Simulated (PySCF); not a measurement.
**Shifts of the heteroatoms**

Molfile (atoms numbered from 1):
```
C4H3F3O2
     RDKit          3D

 12 11  0  0  0  0  0  0  0  0999 V2000
   -2.2413    0.2985   -0.3455 C   0  0  0  0  0  0  0  0  0  0  0  0
   -0.8641    0.2040   -0.7016 O   0  0  0  0  0  0  0  0  0  0  0  0
   -0.0383   -0.0256    0.3168 C   0  0  0  0  0  0  0  0  0  0  0  0
   -0.3717   -0.1496    1.4654 O   0  0  0  0  0  0  0  0  0  0  0  0
    1.3534   -0.1094   -0.1545 C   0  0  0  0  0  0  0  0  0  0  0  0
    1.5906    0.0518   -1.4565 F   0  0  0  0  0  0  0  0  0  0  0  0
    2.3988   -0.3397    0.6430 C   0  0  0  0  0  0  0  0  0  0  0  0
    3.6206   -0.4109    0.1945 F   0  0  0  0  0  0  0  0  0  0  0  0
    2.3429   -0.5174    1.9243 F   0  0  0  0  0  0  0  0  0  0  0  0
   -2.3994    1.1230    0.3504 H   0  0  0  0  0  0  0  0  0  0  0  0
   -2.7731    0.4755   -1.2768 H   0  0  0  0  0  0  0  0  0  0  0  0
   -2.5791   -0.6277    0.1205 H   0  0  0  0  0  0  0  0  0  0  0  0
  1  2  1  0
  2  3  1  0
  3  4  2  0
  3  5  1  0
  5  6  1  0
  5  7  2  3
  7  8  1  0
  7  9  1  0
  1 10  1  0
  1 11  1  0
  1 12  1  0
M  END
```

- coordinates at the PBE0-D3(BJ)/def2-TZVP level
- B97-2/pcSseg-2 with gauge-including orbitals
- run in PySCF 2.14
- isolated molecule, single conformer, no relativistic terms, rapidly exchanging positions averaged

Problem. Predict the ¹⁹F NMR data.

Solution. 
```csv
atoms,environment,σ (ppm),δ (ppm)
F8,vinylic fluorine,257.1,-80.7
F9,vinylic fluorine,268.4,-91.4
F6,vinylic fluorine,371.2,-189.0
```

Shieldings were converted by a linear fit to measured shifts: ¹⁹F: δ = 163.32 − 0.949σ +9.6 on sp3 carbon (rms 4.2 ppm, 161 shifts, 5.7 ppm with the 8 outliers that the fit left out vs CFCl3, solution or neat liquid). Occasional misses reach two or three times the rms, and more in compound classes unlike the fitted ones.

On a 500 MHz spectrometer ¹⁹F resonates near 470.5 MHz, so 1 ppm is 470.5 Hz.

Problem. Where does ¹⁷O resonate?

Solution. 
```tsv
atoms	environment	σ (ppm)	δ (ppm)
O4	ester carbonyl oxygen	-66.4	336.9
O2	ester alkoxy oxygen	145.1	136.6
```

Shieldings were converted by a linear fit to measured shifts: ¹⁷O (scatter 12.2 ppm rms vs liquid water, solution or neat liquid). A few per cent of atoms miss by over 2 rms, more outside the fitted compound classes.

On a 300 MHz spectrometer ¹⁷O resonates near 40.7 MHz, so 1 ppm is 40.7 Hz.

Time and hardware: the B97-2/pcSseg-2 NMR shielding run behind this (12 atoms in its input) took 68 s on one thread of Arm Neoverse V2, with a peak memory of 1.6 GiB. The host was shared with other jobs, which can slow a run.
